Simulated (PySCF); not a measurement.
C3H3, charge -1, singlet, geometry from GFN2-xTB.

Input for PySCF:
```python
from pyscf import gto, scf, cc

mol = gto.M(
    atom='''
C     0.001792   -0.000830    0.348052
C     0.008117   -0.003758    1.576479
C    -0.005887    0.002725   -1.143303
H     0.039631    1.028479   -1.560260
H     0.855571   -0.549931   -1.568224
H    -0.919337   -0.467375   -1.558888
''',
    basis='6-31g',
    charge=-1,
    spin=0,
    verbose=4,
)

mf = scf.RHF(mol)
mf = mf.density_fit(auxbasis='def2-universal-jkfit')
mf.kernel()

mycc = cc.CCSD(mf)
mycc.kernel()
et = mycc.ccsd_t()
print('E(CCSD(T)) = %.10f' % (mycc.e_tot + et))
mf.analyze()
```

Question: Estimate the nuclear repulsion energy that DF-CCSD(T)/6-31G (PySCF) returns for this input.

Answer: 52.0511 Eh

Question: What total energy does DF-CCSD(T)/6-31G give?

Answer: -115.4724 Eh

Question: What MP2 correlation energy does DF-CCSD(T)/6-31G give?

Answer: -0.2686 Eh
